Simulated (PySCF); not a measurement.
Species: C4H10O3S.
Atom-mapped SMILES: `[CH3:1][C:2]([CH3:3])([CH3:4])[S:5](=[O:6])(=[O:7])[OH:8]` (hydrogens: H9, H10, H11 on C1; H12, H13, H14 on C3; H15, H16, H17 on C4; H18 on O8)

The same species was optimised twice, with GFN2-xTB and with PBE0-D3(BJ)/def2-SVP (PySCF), and the same property calculations (PySCF, gas phase) were run on both structures.

```json
{"coordinate": "S5=O6 (Å)", "GFN2-xTB": "1.435", "PBE0-D3(BJ)/def2-SVP": "1.458", "change": "+0.023"}
{"coordinate": "S5=O7 (Å)", "GFN2-xTB": "1.428", "PBE0-D3(BJ)/def2-SVP": "1.448", "change": "+0.020"}
{"coordinate": "C2–C3 (Å)", "GFN2-xTB": "1.517", "PBE0-D3(BJ)/def2-SVP": "1.528", "change": "+0.011"}
{"coordinate": "C2–C4 (Å)", "GFN2-xTB": "1.513", "PBE0-D3(BJ)/def2-SVP": "1.523", "change": "+0.010"}
{"coordinate": "C1–C2 (Å)", "GFN2-xTB": "1.513", "PBE0-D3(BJ)/def2-SVP": "1.522", "change": "+0.009"}
{"coordinate": "C2–S5 (Å)", "GFN2-xTB": "1.827", "PBE0-D3(BJ)/def2-SVP": "1.822", "change": "-0.005"}
{"coordinate": "S5–O8 (Å)", "GFN2-xTB": "1.630", "PBE0-D3(BJ)/def2-SVP": "1.633", "change": "+0.003"}
{"coordinate": "O6–S5–O7 (°)", "GFN2-xTB": "118.1", "PBE0-D3(BJ)/def2-SVP": "121.4", "change": "+3.3"}
{"coordinate": "C4–C2–S5 (°)", "GFN2-xTB": "105.6", "PBE0-D3(BJ)/def2-SVP": "107.8", "change": "+2.2"}
{"coordinate": "C2–S5–O6 (°)", "GFN2-xTB": "111.2", "PBE0-D3(BJ)/def2-SVP": "109.6", "change": "-1.6"}
{"coordinate": "C1–C2–C4 (°)", "GFN2-xTB": "114.0", "PBE0-D3(BJ)/def2-SVP": "112.5", "change": "-1.5"}
{"coordinate": "C3–C2–C4 (°)", "GFN2-xTB": "113.1", "PBE0-D3(BJ)/def2-SVP": "111.7", "change": "-1.4"}
{"coordinate": "C1–C2–S5 (°)", "GFN2-xTB": "106.6", "PBE0-D3(BJ)/def2-SVP": "108.0", "change": "+1.4"}
{"coordinate": "C2–S5–O7 (°)", "GFN2-xTB": "110.2", "PBE0-D3(BJ)/def2-SVP": "108.9", "change": "-1.3"}
{"coordinate": "O7–S5–O8 (°)", "GFN2-xTB": "108.3", "PBE0-D3(BJ)/def2-SVP": "107.1", "change": "-1.2"}
{"coordinate": "C1–C2–S5–O6 (°)", "GFN2-xTB": "52", "PBE0-D3(BJ)/def2-SVP": "50", "change": "-2"}
```

Rotational constants: A = 2380, B = 1610, C = 1588 MHz (GFN2-xTB) against A = 2345, B = 1583, C = 1567 MHz (PBE0-D3(BJ)/def2-SVP).

On the GFN2-xTB structure: HOMO (eV) -8.71 [PBE0/pcSseg-1]; LUMO (eV) 0.71 [PBE0/pcSseg-1]; dipole (D) 3.79 [PBE0/pcSseg-1]; GIAO shielding of C1/C3/C4 (mean) (ppm) 163.2 [PBE0/pcSseg-1]; GIAO shielding of C2 (ppm) 119.9 [PBE0/pcSseg-1]; GIAO shielding of S5 (ppm) 155.9 [PBE0/pcSseg-1]; GIAO shielding of O6/O7 (mean) (ppm) 128.6 [PBE0/pcSseg-1]; GIAO shielding of O8 (ppm) 149.3 [PBE0/pcSseg-1].

**Question.** What do these properties become on the PBE0-D3(BJ)/def2-SVP structure?

**Answer.** 
```
                                    property          level  on GFN2-xTB  on PBE0-D3(BJ)/def2-SVP  change
                                   HOMO (eV)  PBE0/pcSseg-1        -8.71                    -8.77   -0.06
                                   LUMO (eV)  PBE0/pcSseg-1         0.71                     0.65   -0.06
                                  dipole (D)  PBE0/pcSseg-1         3.79                     4.02   +0.23
energy, GFN2-xTB geometry as zero (kcal/mol)  PBE0/pcSseg-1          0.0                     -3.0    -3.0
     GIAO shielding of C1/C3/C4 (mean) (ppm)  PBE0/pcSseg-1        163.2                    159.7    -3.5
                  GIAO shielding of C2 (ppm)  PBE0/pcSseg-1        119.9                    119.1    -0.8
                  GIAO shielding of S5 (ppm)  PBE0/pcSseg-1        155.9                    142.9   -13.0
        GIAO shielding of O6/O7 (mean) (ppm)  PBE0/pcSseg-1        128.6                    112.7   -15.9
                  GIAO shielding of O8 (ppm)  PBE0/pcSseg-1        149.3                    140.1    -9.2
```

The heavy atoms differ by 0.031 Å rms after alignment. Among bonds between heavy atoms S5=O6 changes most (+0.023 Å). Changes are differences of the printed values. Neither structure is proved a minimum here.

Shape of the structure used: `[CH3:1][C:2]([CH3:3])([CH3:4])[S:5](=[O:6])(=[O:7])[OH:8]`: C1–C2–S5–O6 50°, H–O8–S5–C2 112°.

Wall times with 18 atoms in the input: PBE0/pcSseg-1 NMR shielding (2 runs), 26 to 31 s each; PBE0-D3(BJ)/def2-SVP geometry optimisation, 94 s. They ran on one thread (processor not recorded). Each time covers all that its run computed.
